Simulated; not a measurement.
`C#CBP` + `BC` → `C#CBBC` + PH₃ at 700 K and 1 bar (formal exchange of groups at a B–P bond).

Program: an electronic-structure code. Geometries: PBE0-D4/def2-TZVP. ΔE: electronic, gas phase. CCSD(T)/CBS is the MP2 limit (def2-TZVPP, def2-QZVPP) plus CCSD(T) − MP2 in def2-TZVPP, frozen cores. This one scheme is used for every species. Each species was taken in one conformer, which may not be the lowest.

| species | CCSD(T)/CBS energy (Eh) | H − E (kJ/mol) | S (J/(mol·K)) |
| --- | --- | --- | --- |
| `C#CBP` | -444.17035 | 191.5 | 399.6 |
| `BC` | -65.83255 | 189.6 | 311.0 |
| `C#CBBC` | -167.26726 | 287.5 | 461.9 |
| PH₃ | -342.72256 | 91.5 | 248.3 |

H − E and S are ideal-gas, rigid-rotor, harmonic terms from PBE0-D4/def2-TZVP, for one conformer and one mirror image of each species. 1 Eh = 2625.50 kJ/mol, R = 8.31446 J/(mol·K).

By hand: ΔE, ΔH, ΔS and ΔG.

ΔE = (-167.26726) + (-342.72256) − (-444.17035) − (-65.83255) = 0.01308 Eh = 34.3 kJ/mol. Δ(H − E) = 287.5 + 91.5 − 191.5 − 189.6 = -2.1, so ΔH = 32.2 kJ/mol. ΔS = 461.9 + 248.3 − 399.6 − 311.0 = -0.4 J/(mol·K). ΔG = 32.2 − 700 × (-0.4)/1000 = 32.5 kJ/mol.

By hand: the equilibrium constant, and the temperature at which ΔG would vanish if ΔH and ΔS stayed fixed.

log₁₀ K = −ΔG/(RT ln 10) = -2.4. ΔH and −TΔS have one sign here, so there is no such temperature.

The number of gas molecules stays the same, so ΔS is small and ΔH decides. A doubt of 5 kJ/mol in ΔE shifts log₁₀ K by 0.4 here. Other conformers and mirror images would add mixing entropy, several J/(mol·K) or more a flexible species. These are equilibria of isolated gas molecules and say nothing of rates. Largest T1 diagnostic: 0.017 (customary marks: 0.02 for closed shells, 0.045 for open ones).

ΔS is within the doubt of such terms, so its sign, and with it that verdict, could turn.

Wall times of runs on species here (4 to 11 atoms): PBE0-D4/def2-TZVPP single point (4 runs), 0.65 to 7.5 s each; PBE0-D4/def2-TZVP relaxation (4 runs), 2.5 s to 2 min each; CCSD(T)/def2-TZVPP single point (4 runs), 1 s to 9.9 min each; PBE0-D4/def2-TZVP vibrational analysis (4 runs), 8.5 s to 7.4 min each. They ran on 2 threads of Arm Neoverse V1 or Intel Xeon at 2.5 GHz (where recorded). Some hosts were shared with other jobs. The program was a development build.
